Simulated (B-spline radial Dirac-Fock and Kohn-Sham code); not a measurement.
X-ray scattering factor of Bk³⁺

System: Bk³⁺, 1s2 2s2 2p6 3s2 3p6 3d10 4s2 4p6 4d10 4f14 5s2 5p6 5d10 5f6 6s2 6p6 7s2 (not the ground configuration).

The run's input, task.json:

```json
{"items": [{
  "Z": 97,
  "q": 3,
  "cfg": [[1, 0, 2], [2, 0, 2], [2, 1, 6], [3, 0, 2], [3, 1, 6], [3, 2, 10], [4, 0, 2], [4, 1, 6], [4, 2, 10], [4, 3, 14], [5, 0, 2], [5, 1, 6], [5, 2, 10], [5, 3, 6], [6, 0, 2], [6, 1, 6], [7, 0, 2]],
  "A": 247,
  "rrms": 5.8153,
  "do": ["scatter"],
  "s": [0.0, 0.05, 0.1, 0.15, 0.2, 0.25, 0.3, 0.35, 0.4, 0.45, 0.5, 0.6, 0.7, 0.8, 0.9, 1.0, 1.1, 1.2, 1.4, 1.6, 1.8, 2.0, 2.5, 3.0, 3.5, 4.0, 5.0, 6.0],
  "pz": [0, 0.1, 0.15, 0.21, 0.31, 0.46, 0.67, 0.98, 1.4, 2.1, 3.1, 4.5, 6.5, 9.6, 14.0, 20.0, 30.0, 44.0, 64.0, 94.0, 140.0],
  "hv_scatter": [1000, 5000, 10000, 17479.3, 30000, 50000, 100000, 200000]
}]}
```

Launch: `python xray_run.py task.json out`

Method: configuration-average Dirac-Fock orbitals. Computed with an atomic code on a B-spline grid. f₀ is the Fourier transform of the spherical electron density, S the Waller-Hartree incoherent function, and s = sin θ/λ.

```
s (Å⁻¹)      f₀       S
      0  94.000   0.000
   0.05  92.886   1.325
    0.1  89.916   4.283
   0.15  85.887   7.471
    0.2  81.487  10.481
   0.25  77.080  13.303
    0.3  72.819  15.963
   0.35  68.785  18.515
    0.4  65.033  20.961
   0.45  61.591  23.258
    0.5  58.457  25.388
    0.6  53.002  29.273
    0.7  48.401  32.872
    0.8  44.436  36.247
    0.9  40.972  39.383
      1  37.920  42.295
    1.1  35.206  44.984
    1.2  32.764  47.437
    1.4  28.497  51.615
    1.6  24.867  55.012
    1.8  21.809  57.938
      2  19.317  60.590
    2.5  15.249  66.445
      3  13.021  71.286
    3.5  11.331  75.034
      4   9.737  77.854
      5   7.102  81.796
      6   5.574  84.519
```

f₀ starts at the number of electrons, 94, and has fallen to half at s ≈ 0.74 Å⁻¹. The sum of ⟨r²⟩ over the electrons is 62.38 bohr².
